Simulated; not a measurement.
The numbers below are computed, except where a source is named.
Kinetic energies: the exact non-interacting value of the Kohn-Sham orbitals and orbital-free approximations, as 100 (|E| - |E exact|)/|E exact|, negative where the magnitude is too small. Species: Zr4+ [Kr]; Rn [Rn]; Ne [Ne]; Sb3+ [Kr] 4d10 5s2. Code: a radial shooting solver on a logarithmic mesh with Libxc functionals. Model: non-relativistic Kohn-Sham, exchange-only B88, spin-polarised, spherical densities, point nucleus. Every spin shell is full or empty, so the densities are truly spherical. Functionals are evaluated on that one density, not self-consistently.

functional          Zr4+       Rn       Ne     Sb3+
exact (hartree)  3536.29  21866.8  128.590  6311.72
Thomas-Fermi       -5.67    -4.49    -8.58    -5.26
von Weizsacker    -55.19   -65.46   -29.77   -58.70
TF + vW           +39.15   +30.05   +61.65   +36.04
TF + vW/9          -0.69    -0.66    -0.78    -0.67
TF + vW/5          +3.30    +2.41    +5.46    +3.00
LC94               +0.07    +0.04    -0.20    +0.07
APBEK              +0.14    +0.06    -0.06    +0.12
revAPBEK           +0.34    +0.19    +0.41    +0.30
Perdew 92          -0.68    -0.65    -0.77    -0.66
Thakkar            -0.49    -0.79    -0.24    -0.58
Pearson            -0.99    -0.80    -2.56    -0.91
PG1               +16.54   +12.07   +29.98   +14.97
Ernzerhof          -0.36    -0.46    +0.11    -0.40

Timing: 4 timed runs behind this needed 0.15 to 0.42 s of wall time each, on one thread (processor not recorded).
